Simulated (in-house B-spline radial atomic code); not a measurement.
Spin-orbit splittings of orbital energies (j = l + 1/2 less j = l - 1/2) and ratios of mean radii (lower j over upper j) along the 64-electron series, configuration [Kr] 4d10 4f14 5s2 5p2. Computed with a radial B-spline atomic code at the basis-set limit: Dirac-Hartree-Fock, average of the configuration, finite nuclei.

For ions that NIST doesn't list, the configuration is carried over from the isoelectronic series.

```
  ion    Z  splitting of 4f (eV)  radius ratio of 4f  splitting of 4p (eV)  radius ratio of 4p  splitting of 3d (eV)  radius ratio of 3d
Db41+  105                26.509             0.98246                524.55             0.87082                335.11             0.94944
Sg42+  106                28.027             0.98215                555.79             0.86776                350.25             0.94842
Bh43+  107                     ?                   ?                     ?                   ?                     ?                   ?
Hs44+  108                     ?                   ?                     ?                   ?                     ?                   ?
Mt45+  109                32.961             0.98119                660.19             0.85808                398.88             0.94531
Ds46+  110                34.737             0.98086                698.89             0.85468                 416.2             0.94425
Rg47+  111                36.582             0.98052                739.77             0.85117                 434.1             0.94318
Cn48+  112                38.498             0.98018                782.91             0.84756                452.58             0.94209
Fl50+  114                42.546             0.97949                876.59             0.84003                491.37             0.93989
Mc51+  115                44.682             0.97914                927.47              0.8361                511.71             0.93877
Lv52+  116                     ?                   ?                     ?                   ?                     ?                   ?
Ts53+  117                49.187             0.97842               1038.07             0.82787                554.32              0.9365
Og54+  118                51.558             0.97805               1098.21             0.82356                576.63             0.93535
```

Q: Fill in the row of Bh43+.

A: splitting of 4f (eV): 29.607; radius ratio of 4f: 0.98183; splitting of 4p (eV): 588.75; radius ratio of 4p: 0.86462; splitting of 3d (eV): 365.92; radius ratio of 3d: 0.9474.

Q: Fill in the row of Hs44+.

A: splitting of 4f (eV): 31.251; radius ratio of 4f: 0.98151; splitting of 4p (eV): 623.53; radius ratio of 4p: 0.86139; splitting of 3d (eV): 382.13; radius ratio of 3d: 0.94636.

Q: Fill in the row of Lv52+.

A: splitting of 4f (eV): 46.895; radius ratio of 4f: 0.97878; splitting of 4p (eV): 981.22; radius ratio of 4p: 0.83205; splitting of 3d (eV): 532.68; radius ratio of 3d: 0.93765.

Q: With what power of Z does the column «splitting of 3d (eV)» change over this range?

A: A fit of the logarithm of its size against log Z from Z = 105 to 118 has slope 4.65. An unscreened hydrogenic electron would give 4 at low Z; screening makes the apparent power larger near the neutral end, and relativity raises it again at high Z.

Timing: 13 timed runs behind this needed 0.6 to 1.6 s of wall time each (median 1 s), on one thread (processor not recorded).
